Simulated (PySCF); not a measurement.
How methods differ on the ionisation energy of Rn²⁺

Rn²⁺ [Xe] 4f14 5d10 6s2 6p4 (3P) → Rn³⁺ [Xe] 4f14 5d10 6s2 6p3 (4S), as a difference of total energies. All numbers are calculated (PySCF 2.14, scalar relativity by spin-free X2C-1e, in ANO-RCC-VTZP (8s7p5d3f2g, 93 functions)). Correlated levels: valence and next inner shell: [Kr] 4d10 4f14 frozen. The calculations carry no spin-orbit coupling.

```csv
method,ionisation energy (eV)
UHF,27.530
MP2 (valence and next inner shell),28.517
SCS-MP2 (valence and next inner shell),28.507
CCSD (valence and next inner shell),28.560
CCSD(T) (valence and next inner shell),28.605
```

How much does correlation contribute at CCSD(T) (valence and next inner shell)?

28.605 − (27.530) = 1.075 eV, measured against UHF.

Spin-orbit coupling is strong in these open shells (close to jj coupling). The scalar numbers leave it out and a first-order estimate fails, so it can dominate the gap to the real levels.

Errors of the correlated levels include the incompleteness of this basis and the frozen core.

For comparison: 29.4 ± 1 eV (semi-empirical (NIST evaluation); NIST Atomic Spectra Database, ionization energies).
